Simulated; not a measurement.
A made-up structure of C2H3BS, singlet:

```
7
angstrom
B -0.5961 1.5869 0.3008
C -0.1457 0.1845 0.1535
C 0.6674 -2.5649 -0.0277
S 0.2340 -0.9705 0.0183
H -0.2773 2.4016 -0.5125
H -1.2763 1.8972 1.2324
H 1.2380 -2.5413 -0.9207
```

It is relaxed with PBE-D4/def2-SVP and then PBE0-D4/def2-TZVP. Atoms count as bonded within 1.22 times the sum of their covalent radii (H–H: 0.88 Å). The end point is not checked to be a true minimum.

Question: Does its bonding change? (Judge from chemistry; the calculation decides.)

Answer: By the calculation: No: no bond forms or breaks.

Where it ends: The first stage lowers the energy by 5.71 eV in 14 steps. It ends as C₂H₃BS ([BH2][C][S][CH]):
| atom | x (Å) | y (Å) | z (Å) |
| --- | --- | --- | --- |
| B1 | -0.6459 | 1.6504 | 0.3526 |
| C2 | -0.1847 | 0.3178 | 0.1658 |
| C3 | 0.6060 | -2.4767 | 0.0365 |
| S4 | 0.5379 | -0.9442 | -0.4634 |
| H5 | -0.3725 | 2.5212 | -0.4215 |
| H6 | -1.3218 | 1.8742 | 1.3183 |
| H7 | 1.2252 | -2.9491 | -0.7443 |

Labels in which every atom is bracketed show which atoms are joined, not bond orders.

For scale, one of the runs: PBE0-D4/def2-TZVP relaxation, 148 basis functions, launched by `dft run in.yaml --threads 2 --pin off --events-out ev --progress --plain --max-ram 4352MiB`. The run took about 23 s on 2 CPU threads of an Arm Neoverse V2 (shared host).
